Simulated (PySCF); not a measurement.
Species: ZnMe(SMe), C2H6SZn (singlet state).
Structure used (PBE0-D3(BJ)/def2-SVP), in Å, numbered top down from 1:
```xyz
10
C2H6SZn angstrom
Zn     0.3359   -0.7648    0.3559
C      0.3455   -0.7976    2.2951
H     -0.6744   -0.7026    2.7000
H      0.9519    0.0257    2.7045
H      0.7687   -1.7444    2.6670
S      0.3392   -0.7485   -1.8317
C     -0.3745    0.9065   -2.1483
H     -1.3944    1.0056   -1.7497
H     -0.4265    1.0273   -3.2395
H      0.2532    1.7160   -1.7490
```

Method used: PySCF 2.14.0, delta-SCF UKS SCAN, pcX-2 on the ionised atom (unc-x2c-TZVPall on a metal), pcseg-1 elsewhere, spin-free X2C. The ground state was rerun for each ionised atom, in the same mixed basis as its hole state.

```json
{"ionised atom": "C2", "basis functions": "138", "E(ground) (Eh)": "-2271.55147", "E(ionised) (Eh)": "-2260.89904"}
{"ionised atom": "C7", "basis functions": "138", "E(ground) (Eh)": "-2271.55185", "E(ionised) (Eh)": "-2260.85189"}
{"ionised atom": "S6", "basis functions": "149", "E(ground) (Eh)": "-2271.68420", "E(ionised) (Eh)": "-2180.69498"}
```

Q: Turn these total energies into binding energies.

A: E(ionised) − E(ground), at 27.2114 eV a hartree:

```tsv
atom	environment	difference (Eh)	binding energy (eV)
C2	carbon bonded to Zn and 3 H	10.65243	289.87
C7	carbon bonded to S and 3 H	10.69996	291.16
S6	sulfur bonded to C and Zn	90.98922	2475.94
```

Q: How much do the ground-state energies differ, and what would follow from using one of them for all holes?

A: They run from -2271.6842 Eh (core basis on S6) to -2271.5515 Eh (on C2), 0.1327 Eh or 3.61 eV apart, for one and the same state in different bases and grids. Pairing the ion of C2 with the ground state of S6 would put its binding energy 3.61 eV too high.

Only 1s holes are shown. Isolated species at its PBE0-D3(BJ)/def2-SVP geometry, gas phase. Metal 2p energies of this one-determinant scheme are less reliable than its 1s energies.

Run time: the PySCF run behind this (10 atoms in its input) took 25 s on one thread of Intel Xeon 6975P-C, with a peak memory of 0.55 GiB. The host was shared, so the time is rough.
